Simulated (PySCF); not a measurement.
# SMILES C=C[Si]1(F)OC(=O)C(=O)O1, C4H3FO4Si

Geometry:
```
atom   x (Å)   y (Å)   z (Å)
  C1  -2.148  -0.040   0.969
  C2  -1.666  -0.805  -0.004
 Si3   0.018  -0.631  -0.781
  F4   0.230  -1.509  -2.096
  O5   1.299  -0.921   0.223
  C6   2.106   0.141   0.379
  O7   3.067   0.159   1.076
  C8   1.574   1.313  -0.476
  O9   2.052   2.397  -0.554
 O10   0.465   0.923  -1.123
 H11  -3.136  -0.194   1.371
 H12  -1.581   0.768   1.401
 H13  -2.283  -1.599  -0.402
```

Method: GIAO PBE0/pcSseg-1 magnetisability, rotational g tensor and spin-rotation constants, non-relativistic, gas phase in PySCF. Geometry: GFN2-xTB.

**Question.** Give the nuclear spin-rotation constants along the inertial axes (H = +C I·J) beside the isotropic shieldings.

**Answer.** Rotational constants 1.7601, 0.8977, 0.8548 GHz. A star marks the isotopologue with that one atom substituted, in its own axes.
| atom | isotope | Caa (kHz) | Cbb (kHz) | Ccc (kHz) | mean (kHz) | σ (ppm) |
| --- | --- | --- | --- | --- | --- | --- |
| F4 | 19F | 1.939 | 0.565 | 0.820 | 1.108 | 314.6 |
| H11 | 1H | 0.079 | -0.042 | -0.093 | -0.018 | 24.6 |
| H12 | 1H | 0.091 | -0.043 | -0.107 | -0.019 | 25.2 |
| H13 | 1H | 0.120 | -0.065 | -0.108 | -0.018 | 25.6 |
| C1 | 13C* | 0.952 | 0.340 | 0.106 | 0.466 | 30.5 |
| C2 | 13C* | 0.829 | 0.290 | 0.107 | 0.409 | 59.8 |
| Si3 | 29Si* | -1.035 | -0.465 | -0.523 | -0.674 | 398.3 |
| O5 | 17O* | -0.451 | -0.119 | -0.270 | -0.280 | 110.2 |
| C6 | 13C* | 0.594 | 0.276 | 0.342 | 0.404 | 30.6 |
| O7 | 17O* | -1.143 | -0.114 | -0.463 | -0.574 | -141.4 |

For the geometry as given, no vibrational averaging.

Time and hardware: the PySCF run behind this (13 atoms in its input) needed 36 s (wall time) on one thread of Intel Xeon Platinum 8375C, with a peak memory of 0.85 GiB. The host was shared with other jobs, which can slow a run.
